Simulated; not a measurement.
Es, configuration [Rn] 5f11 7s2. Calculated with a radial shooting solver on a logarithmic mesh with Libxc functionals: non-relativistic Kohn-Sham, PBE, spin-polarised, spherical densities, point nucleus; open shells are filled with parallel spins first (spin-orbit coupling, left out, can overturn this in heavy ions); relativity is left out, which matters for an element this heavy.

Radial electron density D(r) = 4 pi r^2 rho(r):

```
   r/bohr * D(r) (the largest magnitude, 186, reaches the edge; | marks zero)
 0.001888 |     *
   0.0026 |          *
 0.003609 |                *
 0.005011 |                       *
 0.006956 |                               *
 0.009656 |                                    *
   0.0134 |                                     *
  0.01861 |                                   *
  0.02583 |                                      *
  0.03586 |                                                 *
  0.04938 |                                                      *
  0.06855 |                                                *
  0.09516 |                                                  *
   0.1321 |                                                    *
   0.1834 |                                      *
   0.2546 |                                        *
   0.3534 |                              *
   0.4906 |              *
    0.681 |              *
   0.9378 |        *
    1.302 |   *
    1.807 | *
    2.509 |*
    3.483 *
    4.835 *
    6.711 *
    9.316 *
    12.93 *
```

D(r) has 5 maxima, at r = 0.0115, 0.0471, 0.117, 0.269, 0.639 bohr, and minima at 0.0194, 0.0767, 0.202, 0.523 bohr, inside which lie 1.90, 11.37, 31.32, 62.13 electrons.

The calculation behind this took 0.35 s of wall time on one thread (processor not recorded).
